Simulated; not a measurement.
Reaction (ligand exchange at the Si–O bond): `N[Si@H](Cl)O[Si@@H](N)O` + `C=N` → `C=N[SiH](N)Cl` + `N[SiH](O)O`

Computed with an electronic-structure code on PBE0-D4/def2-TZVP structures; ΔE is electronic, products minus reactants. CCSD(T)/CBS adds triple-zeta CCSD(T) − MP2 to the extrapolated MP2 energy (def2 sets, frozen cores). This one scheme is used for every species. DFT in def2-TZVPP. B3LYP here is the variant with VWN-RPA as its local correlation; programs differ in this. One conformer a species, not always the lowest.

```csv
level,ΔE (kcal/mol)
PBE0-D4,18.0
B3LYP,18.0
CCSD/def2-TZVPP,19.9
HF/CBS(def2),21.4
```

What does CCSD(T)/CBS give? (Estimate.)

Computed: +19.2 kcal/mol. The listed levels differ from it by -1.2, -1.2, 0.7, 2.2 kcal/mol.

Largest T1 diagnostic among the species: 0.012.

The D4 term adds +1.4 kcal/mol with B3LYP and +0.9 kcal/mol with PBE0; it sums over pairs of atoms, weighted by their polarisabilities, and B3LYP, whose exchange is more repulsive, gets the larger term. From PBE to PBE0 (25 % exact exchange), in def2-TZVPP and without D4, ΔE moves by +1.3 kcal/mol. In def2-TZVPP, CCSD(T) changes the Hartree–Fock value by −1.7 kcal/mol (the triples alone add −0.5 kcal/mol) and MP2 changes it by −2.6 kcal/mol.

CCSD(T)/CBS has its own doubt, a few kJ/mol and more with outer-core shells, so smaller differences from it don't rank the levels.

Wall times of runs on species here (5 to 14 atoms): PBE0-D4/def2-TZVPP single point (4 runs), 0.8 to 5 s each on 2 to 4 threads, plus one NVIDIA H100 GPU for one of the runs; PBE0-D4/def2-TZVP vibrational analysis (3 runs), 11 s to 2.2 min each on 2 to 4 threads. They ran on AMD EPYC 7R13 or Arm Neoverse V2 (where recorded). Some hosts and some GPUs were shared, so the times are rough. The program was a development build.
